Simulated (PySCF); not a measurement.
PySCF input:

```python
from pyscf import gto, scf, dft

mol = gto.M(
    atom='''
    Se    0.00000000   -0.00000000   -0.00000000
    H     1.56119827    0.00419942    0.00096520
    H    -1.56119827   -0.00419942   -0.00096520
    H    -0.00420244    1.56119085    0.00490646
    H     0.00420244   -1.56119085   -0.00490646
    H    -0.00095200   -0.00490904    1.56119621
    H     0.00095200    0.00490904   -1.56119621
    ''',
    basis='def2-tzvpd',
    charge=0,
    spin=2,
    verbose=4,
)

mf = dft.UKS(mol, xc='m062x').density_fit(auxbasis='def2-universal-jkfit')
mf.grids.level = 4
mf.conv_tol = 1e-9
mf.max_cycle = 100
mf.max_memory = 1500
mf.kernel()
if not mf.converged:
    mf = mf.newton()
    mf.kernel(mf.make_rdm1())
for _ in range(2):
    mo, _, stable, _ = mf.stability(return_status=True)
    if stable:
        break
    mf.kernel(mf.make_rdm1(mo, mf.mo_occ))
mf.analyze()
```

Q: What final total energy does it print?

A: -2404.77009 Eh (M06-2X/def2-TZVPD).

This state (charge 0, triplet) is run at the relaxed geometry of the species with charge 0 and multiplicity 1, and is a spin state other than that species' own.
